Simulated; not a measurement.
The iodine ion I4+, 49 electrons, occupied as [Kr] 4d10 5s2 5p1 (the NIST ground configuration). Calculated with a radial shooting solver on a logarithmic mesh with Libxc functionals: Dirac Kohn-Sham, PBE, spin-unpolarised, spherical densities, point nucleus; open shells fill j = l - 1/2 first.

Spin-orbit splittings of the eigenvalues, e(l+1/2) - e(l-1/2), with zeta = 2 splitting/(2l+1) and mean radii in bohr:

shell  occ.  splitting (eV)  zeta (eV)  <r> j=l-1/2  <r> j=l+1/2
2p        6           298.8      199.2      0.09846       0.1041
3p        6           56.23      37.49       0.3040       0.3155
3d       10           11.82      4.730       0.2864       0.2901
4p        6           10.98      7.319       0.7716       0.7994
4d       10           1.738     0.6951       0.9062       0.9169
5p        1           1.610      1.074        1.992        2.055

Cost: the run behind this took 0.15 s of wall time on one thread (processor not recorded).
